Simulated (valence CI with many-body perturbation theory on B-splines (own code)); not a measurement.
Results of a calculation; reference values are marked as such.
**Ladder of approximations for Db³²⁺**

Method: relativistic CI+MBPT: five valence electrons over a frozen Dirac-Fock core [Xe] 4f14, a basis of 7 s, 7 p, 8 d, 6 f, 4 g, 1 h functions for each j, with the one-electron correlation potential Σ1, the two-electron term Σ2, the three-electron term Σ3, Breit, model QED; selected CI, second order for the rest (own B-spline code, finite nucleus).

No measured spectrum was set against this ion. As an estimate, large intervals hold to a few tenths of a per cent, small ones and those within an open d or f shell to about a per cent. Only levels of the ground parity were solved; by the run's estimate the other parity begins above the list, which can be wrong where configurations are misplaced.

Each rung adds one term. CI alone is the Dirac-Coulomb CI over the frozen core; QED comes last and gives the full result, which names the levels. Energies are above (5d3/2^4 5d5/2) J=5/2 on the same rung, in cm⁻¹.

Levels are named by their leading jj configuration (3d3/2^4 stands for four electrons in 3d with j = 3/2), which in mixed levels can hold well under half, so a name can repeat and another be missing. Letters in brackets count levels of one name in rising energy.

| Level | CI alone | Σ1 | Σ2 | Σ3 | Breit | QED | Full |
| --- | --- | --- | --- | --- | --- | --- | --- |
| (5d3/2^3 5d5/2^2) J=5/2 [a] | 175420 | +1813 | +1556 | +525 | -2758 | +466 | 177022 |
| (5d3/2^3 5d5/2^2) J=7/2 [a] | 204432 | +1814 | +116 | -94 | -2931 | +463 | 203800 |
| (5d3/2^3 5d5/2^2) J=3/2 [a] | 206676 | +1811 | +1255 | -252 | -2662 | +463 | 207292 |
| (5d3/2^3 5d5/2^2) J=11/2 | 212847 | +1834 | -1272 | +4 | -3250 | +463 | 210626 |
| (5d3/2^3 5d5/2^2) J=9/2 | 222549 | +1846 | -1038 | -274 | -3104 | +466 | 220446 |
| (5d3/2^3 5d5/2^2) J=5/2 [b] | 229277 | +1854 | -101 | -517 | -2927 | +470 | 228056 |
| (5d3/2^3 5d5/2^2) J=1/2 | 237012 | +1893 | +484 | -749 | -2806 | +479 | 236312 |
| (5d3/2^3 5d5/2^2) J=7/2 [b] | 240257 | +1847 | -1039 | -868 | -2980 | +465 | 237683 |
| (5d3/2^3 5d5/2^2) J=3/2 [b] | 278091 | +1909 | +1074 | -1367 | -2735 | +483 | 277454 |
| (5d3/2^2 5d5/2^3) J=5/2 [a] | 376034 | +3589 | +3171 | +225 | -5516 | +925 | 378428 |
| (5d3/2^2 5d5/2^3) J=7/2 [a] | 398856 | +3634 | +1532 | -152 | -5730 | +931 | 399071 |
| (5d3/2^2 5d5/2^3) J=11/2 | 404930 | +3650 | +121 | +36 | -6059 | +931 | 403609 |
| (5d3/2^2 5d5/2^3) J=9/2 [a] | 407192 | +3639 | +760 | -224 | -5891 | +930 | 406406 |
| (5d3/2^2 5d5/2^3) J=1/2 [a] | 412991 | +3645 | +2129 | -571 | -5529 | +932 | 413597 |
| (5d3/2^2 5d5/2^3) J=13/2 | 421134 | +3671 | -1058 | -157 | -6336 | +930 | 418183 |
| (5d3/2^2 5d5/2^3) J=3/2 [a] | 417193 | +3626 | +4024 | -662 | -5549 | +931 | 419562 |
| (5d3/2^2 5d5/2^3) J=5/2 [b] | 421261 | +3644 | +1662 | -667 | -5699 | +932 | 421133 |
| (5d3/2^2 5d5/2^3) J=9/2 [b] | 436389 | +3645 | +1887 | -730 | -5846 | +933 | 436278 |
| (5d3/2^2 5d5/2^3) J=7/2 [b] | 442073 | +3666 | +373 | -1045 | -5902 | +933 | 440098 |

The middle columns are the shifts that each term adds.

Task: How does the ionisation energy move along the ladder, and which term matters most?

Result: CI alone 1019.2, + Σ1 1021.5, + Σ2 1023.9, + Σ3 1023.9, + Breit 1023.5, + QED 1023.5 eV. The largest step is Σ2, 2.4 eV, with Σ1 about as large (2.2). NIST lists 1022 ± 4 eV (theoretical).

Time and hardware: the run behind this needed 5.4 min of wall time on one thread of Arm Neoverse V1. The host was shared with other jobs, which can slow a run.
